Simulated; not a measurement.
Born–Oppenheimer molecular dynamics of BCl2FH2O (7 atoms, charge 0, multiplicity 1). It starts at the highest image of a converged band. Of that band: The profile has 2 maxima (images 1, 4) with wells between them (image 3): this band takes more than one step, which may be the mechanism or a detour left from its start path. A structure lower than the first end lies on the path between it and the top, so the climb from that side starts below the end, which may itself be a saddle point or a shallow side well. A vibrational analysis at the climbing image gives one clearly imaginary mode, 729i cm⁻¹: a first-order saddle point.

The calculation used RKS PBE0-D4/def2-SVP.

| Property | Result |
| --- | --- |
| ensemble | NVE (velocity Verlet) |
| time step | 0.5 fs |
| steps asked | 200 |
| starting velocities drawn for | 100 K |
| seed | 9048 |

Frames 0.5 fs apart, positions in Å, forces in eV/Å.

Velocities at 55 fs (Å/ps):

```
B -3.26 4.89 -22.66
Cl 1.03 -3.04 9.53
Cl 0.31 -0.77 -0.45
O 0.01 0.81 -2.67
H 6.99 0.27 18.89
F -1.00 5.20 -6.58
H -0.68 -29.62 71.34
```

```xyz
7
Properties=species:S:1:pos:R:3:forces:R:3 time_fs=55 energy_less_start_eV=-0.840 T=1399
B -0.006 0.421 -0.147 -0.91 -1.57 -0.62
Cl 0.171 -0.151 2.248 0.21 -0.11 1.52
Cl 1.357 -0.498 -0.788 0.28 -0.20 -0.31
O -1.279 -0.025 -0.257 0.23 0.04 -0.54
H -1.303 -0.814 -0.805 -0.18 -0.17 0.05
F 0.194 1.615 0.271 0.43 2.48 0.20
H 0.324 1.028 2.786 -0.06 -0.46 -0.31
7
Properties=species:S:1:pos:R:3:forces:R:3 time_fs=55.5 energy_less_start_eV=-0.853 T=1420
B -0.007 0.424 -0.159 -0.82 -1.34 -0.47
Cl 0.171 -0.153 2.252 0.20 -0.10 1.52
Cl 1.357 -0.498 -0.788 0.27 -0.20 -0.32
O -1.279 -0.025 -0.258 0.22 0.28 -0.39
H -1.300 -0.814 -0.796 -0.22 -0.45 -0.14
F 0.194 1.618 0.268 0.40 2.28 0.13
H 0.324 1.012 2.821 -0.06 -0.46 -0.33
7
Properties=species:S:1:pos:R:3:forces:R:3 time_fs=56 energy_less_start_eV=-0.865 T=1439
B -0.009 0.426 -0.170 -0.72 -1.09 -0.31
Cl 0.172 -0.154 2.257 0.20 -0.10 1.51
Cl 1.358 -0.499 -0.789 0.26 -0.20 -0.34
O -1.279 -0.024 -0.260 0.21 0.47 -0.28
H -1.297 -0.815 -0.787 -0.25 -0.68 -0.29
F 0.193 1.621 0.264 0.36 2.05 0.05
H 0.323 0.996 2.855 -0.06 -0.45 -0.35
7
Properties=species:S:1:pos:R:3:forces:R:3 time_fs=56.5 energy_less_start_eV=-0.877 T=1457
B -0.011 0.427 -0.182 -0.60 -0.82 -0.14
Cl 0.172 -0.156 2.262 0.19 -0.12 1.48
Cl 1.358 -0.499 -0.789 0.25 -0.19 -0.35
O -1.279 -0.024 -0.261 0.17 0.58 -0.22
H -1.295 -0.818 -0.778 -0.28 -0.83 -0.38
F 0.193 1.624 0.261 0.32 1.81 -0.04
H 0.323 0.978 2.889 -0.06 -0.42 -0.35
7
Properties=species:S:1:pos:R:3:forces:R:3 time_fs=57 energy_less_start_eV=-0.889 T=1476
B -0.014 0.429 -0.194 -0.47 -0.54 0.03
Cl 0.173 -0.157 2.268 0.18 -0.15 1.45
Cl 1.358 -0.500 -0.789 0.24 -0.19 -0.36
O -1.279 -0.023 -0.263 0.12 0.57 -0.24
H -1.293 -0.822 -0.771 -0.30 -0.86 -0.39
F 0.193 1.628 0.258 0.27 1.55 -0.14
H 0.322 0.960 2.922 -0.05 -0.38 -0.35
7
Properties=species:S:1:pos:R:3:forces:R:3 time_fs=57.5 energy_less_start_eV=-0.902 T=1496
B -0.016 0.430 -0.205 -0.33 -0.26 0.20
Cl 0.173 -0.159 2.273 0.17 -0.19 1.41
Cl 1.358 -0.500 -0.790 0.23 -0.18 -0.37
O -1.279 -0.022 -0.264 0.06 0.45 -0.33
H -1.293 -0.829 -0.764 -0.31 -0.77 -0.32
F 0.192 1.632 0.255 0.23 1.29 -0.25
H 0.321 0.940 2.954 -0.04 -0.33 -0.34
7
Properties=species:S:1:pos:R:3:forces:R:3 time_fs=58 energy_less_start_eV=-0.914 T=1514
B -0.018 0.432 -0.217 -0.19 0.01 0.36
Cl 0.174 -0.160 2.278 0.16 -0.23 1.36
Cl 1.359 -0.501 -0.790 0.22 -0.18 -0.38
O -1.278 -0.022 -0.266 -0.02 0.22 -0.47
H -1.293 -0.838 -0.758 -0.31 -0.57 -0.20
F 0.192 1.636 0.251 0.18 1.03 -0.35
H 0.320 0.920 2.985 -0.04 -0.27 -0.32
7
Properties=species:S:1:pos:R:3:forces:R:3 time_fs=58.5 energy_less_start_eV=-0.923 T=1528
B -0.021 0.433 -0.228 -0.05 0.27 0.52
Cl 0.175 -0.162 2.283 0.14 -0.28 1.30
Cl 1.359 -0.501 -0.790 0.21 -0.17 -0.39
O -1.278 -0.021 -0.267 -0.11 -0.08 -0.64
H -1.293 -0.848 -0.753 -0.30 -0.30 -0.04
F 0.192 1.640 0.248 0.13 0.78 -0.46
H 0.319 0.899 3.015 -0.03 -0.21 -0.29
7
Properties=species:S:1:pos:R:3:forces:R:3 time_fs=59 energy_less_start_eV=-0.928 T=1536
B -0.023 0.434 -0.240 0.10 0.51 0.67
Cl 0.175 -0.164 2.289 0.13 -0.33 1.23
Cl 1.359 -0.501 -0.791 0.19 -0.16 -0.40
O -1.278 -0.020 -0.269 -0.20 -0.40 -0.82
H -1.295 -0.859 -0.747 -0.29 0.00 0.13
F 0.192 1.644 0.244 0.08 0.53 -0.57
H 0.317 0.878 3.045 -0.02 -0.14 -0.25
7
Properties=species:S:1:pos:R:3:forces:R:3 time_fs=59.5 energy_less_start_eV=-0.929 T=1537
B -0.026 0.436 -0.251 0.23 0.73 0.82
Cl 0.176 -0.165 2.295 0.12 -0.38 1.16
Cl 1.359 -0.502 -0.791 0.18 -0.15 -0.41
O -1.278 -0.019 -0.271 -0.28 -0.71 -0.97
H -1.297 -0.870 -0.742 -0.27 0.29 0.28
F 0.191 1.648 0.241 0.03 0.30 -0.67
H 0.316 0.856 3.074 -0.01 -0.08 -0.21
7
Properties=species:S:1:pos:R:3:forces:R:3 time_fs=60 energy_less_start_eV=-0.927 T=1534
B -0.028 0.438 -0.262 0.36 0.92 0.95
Cl 0.176 -0.167 2.300 0.11 -0.42 1.09
Cl 1.360 -0.502 -0.792 0.16 -0.13 -0.41
O -1.278 -0.019 -0.273 -0.37 -0.96 -1.09
H -1.299 -0.880 -0.736 -0.25 0.54 0.40
F 0.191 1.652 0.237 -0.02 0.09 -0.77
H 0.315 0.834 3.103 -0.01 -0.03 -0.18
7
Properties=species:S:1:pos:R:3:forces:R:3 time_fs=60.5 energy_less_start_eV=-0.923 T=1528
B -0.030 0.440 -0.273 0.48 1.09 1.08
Cl 0.177 -0.169 2.306 0.10 -0.45 1.03
Cl 1.360 -0.503 -0.792 0.14 -0.12 -0.42
O -1.278 -0.018 -0.275 -0.43 -1.13 -1.16
H -1.303 -0.888 -0.728 -0.22 0.71 0.47
F 0.191 1.656 0.234 -0.06 -0.11 -0.86
H 0.314 0.812 3.131 0.00 0.01 -0.14
```

Of the whole run (100 fs, mean temperature of the second half 1557 K): The conserved energy stayed within 0.062 meV per atom of its start (net change 0.038 meV per atom), so the integration is sound. The kinetic energy rose, since the run started high on the potential surface and went downhill. It ends in pieces (BClFHO + ClH), so much of that is their flight and rotation, not heat. A run of 0.1 ps of so small a system gives no equilibrium averages. The orbitals stay closed-shell, which can raise the energy where a bond breaks towards radicals; this wasn't checked here.

The run took 6.7 min on 2 threads of Arm Neoverse V1, with other jobs on the host, peak memory 0.18 GiB.
